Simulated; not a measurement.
Results of a calculation; reference values are marked as such.
P0.75+, configuration [Ne] 3s2 3p(up 2.25, down 0) (fractional occupations, a model configuration). Code: a radial shooting solver on a logarithmic mesh with Libxc functionals. Model: scalar-relativistic Kohn-Sham, PBE, spin-polarised, spherical densities, finite nucleus; Fermi nuclear charge, rms radius 3.1889 fm.

Radial electron density D(r) = 4 pi r^2 rho(r):

```
   r/bohr * D(r) (the largest magnitude, 17.1, reaches the edge; | marks zero)
  0.01292 |         *
  0.01457 |           *
  0.01656 |              *
  0.01867 |                 *
  0.02105 |                    *
  0.02392 |                        *
  0.02697 |                            *
  0.03065 |                                 *
  0.03456 |                                     *
  0.03897 |                                         *
  0.04429 |                                              *
  0.04994 |                                                 *
  0.05631 |                                                    *
  0.06399 |                                                      *
  0.07215 |                                                      *
  0.08135 |                                                     *
  0.09246 |                                                  *
   0.1042 |                                               *
   0.1185 |                                           *
   0.1336 |                                       *
   0.1506 |                                    *
   0.1712 |                                  *
    0.193 |                                  *
   0.2176 |                                     *
   0.2473 |                                        *
   0.2789 |                                             *
    0.317 |                                                 *
   0.3574 |                                                  *
   0.4029 |                                                  *
    0.458 |                                              *
   0.5163 |                                        *
   0.5822 |                                 *
   0.6617 |                        *
    0.746 |                 *
   0.8412 |            *
    0.956 |        *
    1.078 |       *
    1.225 |      *
    1.381 |       *
    1.557 |       *
     1.77 |       *
    1.996 |      *
     2.25 |     *
    2.558 |   *
    2.884 |  *
    3.251 | *
    3.695 |*
    4.166 *
    4.735 *
    5.339 *
     6.02 *
    6.842 *
    7.714 *
```

D(r) has 3 maxima, at r = 0.0699, 0.369, 1.58 bohr, and minima at 0.178, 1.17 bohr, inside which lie 2.19, 10.37 electrons.

Cost: the calculation behind this took 0.16 s of wall time on one thread (processor not recorded).
